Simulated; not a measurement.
Results of a calculation; reference values are marked as such.
The mean radii <r> (bohr) of the occupied orbitals of an atom or ion are listed with their occupations. Level of theory: Dirac Kohn-Sham, LDA (Slater exchange, Perdew-Zunger correlation), spin-unpolarised, spherical densities, finite nucleus; Fermi nuclear charge, rms radius of each element as measured or else 0.836 A^(1/3) + 0.57 fm (a radial shooting solver on a logarithmic mesh with Libxc functionals).

orbital  occ.      <r>
1s1/2       2  0.01035
2s1/2       2  0.04248
2p1/2       2  0.03321
2p3/2       4  0.04606
3s1/2       2   0.1121
3p1/2       2   0.1039
3p3/2       4   0.1268
3d3/2       4   0.1082
3d5/2       6   0.1145
4s1/2       2   0.2408
4p1/2       2   0.2364
4p3/2       4   0.2788
4d3/2       4   0.2705
4d5/2       6   0.2819
4f5/2       6   0.2616
4f7/2       8   0.2669
5s1/2       2   0.4791
5p1/2       2   0.4880
5p3/2       4   0.5731
5d3/2       4   0.6108
5d5/2       6   0.6373
6s1/2       2    1.003
6p1/2       2    1.081
5f5/2       6   0.7684
5f7/2       8   0.7882
6p3/2       4    1.330
7s1/2       2    2.705
6d3/2       4    1.897
6d5/2       3    2.087

Name the element and its charge. Open shells, if any, fill j = l - 1/2 first.

Answer. Z = 109, meitnerium, charge 0: Mt in [Rn] 5f14 6d7 7s2. The 1s radius gives Z: for a bare nucleus <r> = (2 gamma + 1)/(2Z) with gamma = sqrt(1 - (Z/c)^2), 0.01015 bohr for Z = 109, and screening makes it slightly larger (0.01035 here). The occupations add up to 109, and the charge is Z minus that.

Time and hardware: the calculation behind this took 0.27 s of wall time on one thread (processor not recorded).
